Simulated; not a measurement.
The numbers below are computed, except where a source is named.
All-electron atom: Cm VI in [Rn] 5f5. Code: a radial shooting solver on a logarithmic mesh with Libxc functionals. Model: Dirac Kohn-Sham, LDA (Slater exchange, Perdew-Wang correlation), spin-unpolarised, spherical densities, finite nucleus; open shells are shared between the two j in proportion to 2j + 1; Fermi nuclear charge, rms radius 5.8153 fm.

Normalised radial functions P(r) = r R(r) (large component), r in bohr:

r           5d5/2    5f5/2    5f7/2
0.001108   0.0000   0.0000   0.0000
0.00149    0.0001   0.0000   0.0000
0.002019   0.0001   0.0000   0.0000
0.002715   0.0003   0.0000   0.0000
0.00365    0.0007   0.0000   0.0000
0.004947   0.0017   0.0000   0.0000
0.006651   0.0039   0.0001   0.0000
0.009013   0.0088   0.0002   0.0001
0.01212    0.0189   0.0004   0.0003
0.01642    0.0402   0.0012   0.0010
0.02208    0.0799   0.0033   0.0027
0.02993    0.1519   0.0088   0.0076
0.04023    0.2608   0.0220   0.0195
0.05453    0.4018   0.0529   0.0482
0.07331    0.5116   0.1141   0.1060
0.09936    0.4774   0.2241   0.2117
0.1336     0.1835   0.3730   0.3579
0.1796    -0.3260   0.5107   0.4979
0.2434    -0.7213   0.5216   0.5195
0.3272    -0.5303   0.2879   0.3028
0.4435     0.2910  -0.1982  -0.1683
0.5963     1.0989  -0.7184  -0.6866
0.8081     1.2730  -1.0196  -1.0014
1.087      0.8483  -0.9687  -0.9699
1.472      0.3405  -0.6790  -0.6936
1.98       0.0825  -0.3592  -0.3754
2.683      0.0098  -0.1292  -0.1389
3.607      0.0005  -0.0292  -0.0325
4.889      0.0000  -0.0032  -0.0037
6.573      0.0000  -0.0001  -0.0002

5d5/2: eigenvalue -174.77 eV, 2 radial nodes at r = 0.150, 0.404 bohr, <r> = 0.811 bohr, 90 % of the charge inside 1.18 bohr. 5f5/2: eigenvalue -63.667 eV, 1 radial node at r = 0.397 bohr, <r> = 1.10 bohr, 90 % of the charge inside 1.69 bohr. 5f7/2: eigenvalue -62.021 eV, 1 radial node at r = 0.403 bohr, <r> = 1.12 bohr, 90 % of the charge inside 1.73 bohr.

Time and hardware: the calculation behind this took 0.12 s on one thread (processor not recorded).
